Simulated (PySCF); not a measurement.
C3H3 (SMILES [CH]=C=C), doublet, at a GFN2-xTB geometry.

The PySCF input:
```python
from pyscf import gto, scf, dft

mol = gto.Mole()
mol.atom = '''
    C    -0.83809205   -0.53136753    0.74537963
    C     0.07485540    0.04745986   -0.06657466
    C     0.89824084    0.56950310   -0.79887457
    H    -0.83974223   -0.32796193    1.80085104
    H    -1.57644059   -1.20394750    0.34804593
    H     1.60615765    1.01833687   -1.42847936
'''
mol.basis = 'pcseg-0'
mol.spin = 1
mol.verbose = 3
mol.build()

mf = dft.UKS(mol)
mf.xc = 'b3lyp'
mf = mf.density_fit(auxbasis='def2-universal-jkfit')
mf.kernel()
```

**Question.** Predict the total energy from DF-B3LYP/pcseg-0 (PySCF).

**Answer.** -115.725207 Ha

**Question.** Estimate the <S^2> that DF-B3LYP/pcseg-0 returns for this input.

**Answer.** 0.770

**Question.** Give the nuclear repulsion energy at the level DF-B3LYP/pcseg-0.

**Answer.** 53.8284 Eh

**Question.** Predict the HOMO energy from DF-B3LYP/pcseg-0.

**Answer.** -5.89 eV

**Question.** What is the computed number of basis functions (DF-B3LYP/pcseg-0)?

**Answer.** 33

**Question.** Predict the dipole moment from DF-B3LYP/pcseg-0.

**Answer.** 0.03 D

These values belong to the state on which the SCF converged, which isn't shown to be the lowest.
